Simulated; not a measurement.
Results of a calculation; reference values are marked as such.
Effect of the nuclear size on neutral livermorium, [Rn] 5f14 6d10 7s2 7p4. Code: a radial shooting solver on a logarithmic mesh with Libxc functionals. Model: Dirac Kohn-Sham, BLYP, spin-unpolarised, spherical densities, finite nucleus; open shells fill j = l - 1/2 first; Fermi nuclear charge, rms radius 6.12 fm. The rms radius is varied about that value; shifts are against it.

rms radius (fm),total energy shift (eV),density at nucleus (e/bohr^3),1s1/2 shift (meV),2s1/2 shift (meV),6s1/2 shift (meV),6p1/2 shift (meV),7s1/2 shift (meV),7p1/2 shift (meV),7p3/2 shift (meV)
5.4736,-818,5.667e+07,-284000,-63800,-352,-59.2,-52.5,-4.22,2.68
5.7675,-448,5.372e+07,-155000,-34900,-192,-32.4,-28.7,-2.31,1.46
6.1226,0,5.053e+07,0.000,0.000,0.000,0.000,0.000,0.000,0.000
6.4655,432,4.779e+07,150000,33600,185,31.4,27.6,2.24,-1.42
7.6471,1920,4.023e+07,666000,149000,820,140,122,10.00,-6.31

Slopes of the eigenvalues against <r^2> in GHz/fm^2, as finite differences over the two radii next to the reference (eigenvalue slopes, not the field-shift constants of lines): 1s1/2 8650000, 2s1/2 1940000, 6s1/2 10700, 6p1/2 1810, 7s1/2 1590, 7p1/2 129, 7p3/2 -81.6.

Run times: 5 timed runs behind this took 0.22 s of wall time each, on one thread (processor not recorded).
